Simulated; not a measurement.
Calculated with an electronic-structure code (gas phase, PBE0-D4/def2-TZVP geometries, no zero-point term in ΔE). CCSD(T)/CBS is the MP2 limit (def2-TZVPP, def2-QZVPP) plus CCSD(T) − MP2 in def2-TZVPP, frozen cores. This one scheme is used for every species. DFT in def2-TZVPP. Elements past krypton have def2 core potentials. For Sb outer-core shells are correlated without core-valence functions, which leaves a few kJ/mol of doubt a bond. Each species was taken in one conformer, which may not be the lowest.

Consider the hydrogenolysis of the Sb–O bond: `CC[O][SbH][SiH3]` + H₂ → `[SiH3][SbH2]` + `CCO`.

```
             level  ΔE (kcal/mol)
           ωB97M-V           -7.8
            B2PLYP           -7.3
SCS-MP2/def2-TZVPP           -6.5
CCSD(T)/def2-TZVPP           -7.9
     HF/def2-QZVPP          -12.4
SCS-MP2/def2-QZVPP           -5.2
      HF/CBS(def2)          -12.2
    CCSD/CBS(def2)           -7.5
```

(1) What does CCSD(T)/CBS give? (An estimate is asked.)

Largest T1 diagnostic among the species: 0.014.

Answers

(1) Computed: -5.9 kcal/mol. The listed levels differ from it by -1.9, -1.4, -0.6, -2.0, -6.5, 0.7, -6.3, -1.6 kcal/mol.

The D4 term adds +3.0 kcal/mol with B3LYP and +1.7 kcal/mol with PBE0; it sums over pairs of atoms, weighted by their polarisabilities, and B3LYP, whose exchange is more repulsive, gets the larger term. From PBE to PBE0 (25 % exact exchange), in def2-TZVPP and without D4, ΔE moves by −2.5 kcal/mol.

B3LYP here is the variant with VWN-RPA as its local correlation; programs differ in this.

CCSD(T)/CBS has its own doubt, a few kJ/mol and more with outer-core shells, so smaller differences from it don't rank the levels.

Wall-clock times of runs on species here (2 to 14 atoms): PBE0-D4/def2-TZVPP single point (4 runs), 0.05 to 2.6 s each on 2 threads, plus one NVIDIA H100 GPU for one of the runs; PBE0-D4/def2-TZVP vibrational analysis (3 runs), 0.15 to 92 s each on 2 threads. The processor was AMD EPYC 7R13 (where recorded). Some hosts and some GPUs were shared with other jobs. The program was a development build.
